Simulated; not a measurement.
All-electron atom: Lu+ in [Kr] 4d10 4f14 5s2 5p5.5 6s2 7s0.5 (fractional occupations, a model configuration).

All-electron calculation, scalar-relativistic Kohn-Sham, exchange-only B88, spin-polarised, spherical densities, finite nucleus; open shells are filled with parallel spins first (spin-orbit coupling, left out, can overturn this in heavy ions); Fermi nuclear charge, rms radius 5.37 fm. Program: a radial shooting solver on a logarithmic mesh with Libxc functionals.

Energy parts (hartree):
| part | energy |
|---|---|
| total | -14557.7181 |
| kinetic | 15906.5426 |
| electron-nucleus | -35842.2353 |
| Hartree | 5674.7314 |
| exchange | -296.7567 |

Orbitals (lengths in bohr, moments of r in powers of bohr; <r^-3> diverges for s and p1/2):
| orbital | occ. | eigenvalue (hartree) | <r^-3> | <1/r> |
|---|---|---|---|---|
| 1s up | 1 | -2324.222 | - | 82.19 |
| 1s down | 1 | -2324.221 | - | 82.19 |
| 2s up | 1 | -396.0521 | - | 19.18 |
| 2s down | 1 | -396.0513 | - | 19.18 |
| 2p up | 3 | -348.5617 | 16860 | 17.56 |
| 2p down | 3 | -348.5604 | 16860 | 17.56 |
| 3s up | 1 | -90.10044 | - | 7.091 |
| 3s down | 1 | -90.09980 | - | 7.091 |
| 3p up | 3 | -75.84416 | 3699 | 6.589 |
| 3p down | 3 | -75.84336 | 3699 | 6.589 |
| 3d up | 5 | -58.70709 | 483.7 | 6.237 |
| 3d down | 5 | -58.70622 | 483.7 | 6.237 |
| 4s up | 1 | -18.29863 | - | 3.000 |
| 4s down | 1 | -18.29715 | - | 3.000 |
| 4p up | 3 | -13.62035 | 843.3 | 2.734 |
| 4p down | 3 | -13.61870 | 843.4 | 2.734 |
| 4d up | 5 | -7.51390 | 93.07 | 2.419 |
| 4d down | 5 | -7.51154 | 93.10 | 2.420 |
| 4f up | 7 | -0.81680 | 13.93 | 1.832 |
| 4f down | 7 | -0.81057 | 13.98 | 1.836 |
| 5s up | 1 | -2.71122 | - | 1.140 |
| 5s down | 1 | -2.69294 | - | 1.141 |
| 5p up | 3 | -1.61640 | 109.8 | 0.9512 |
| 5p down | 2.5 | -1.59731 | 109.8 | 0.9509 |
| 6s up | 1 | -0.45966 | - | 0.4055 |
| 6s down | 1 | -0.45385 | - | 0.4049 |
| 6p up | 0 | -0.27674 | 11.02 | 0.3090 |
| 6p down | 0 | -0.26888 | 11.62 | 0.3162 |
| 7s up | 0.5 | -0.15287 | - | 0.1717 |

The highest occupied level is 7s up at -4.160 eV. The configuration is held as typed, so some empty levels lie below it. The density falls to 0.001 e/bohr^3 at r = 4.56 bohr. The spin density at the nucleus is 5.787 e/bohr^3 (1s -0.403, 2s 0.124, 3s 0.250, 4s 0.081, 5s -1.620, 6s 0.568, 7s 6.787).

Time and hardware: the calculation behind this took 0.32 s (wall time) on one thread (processor not recorded).
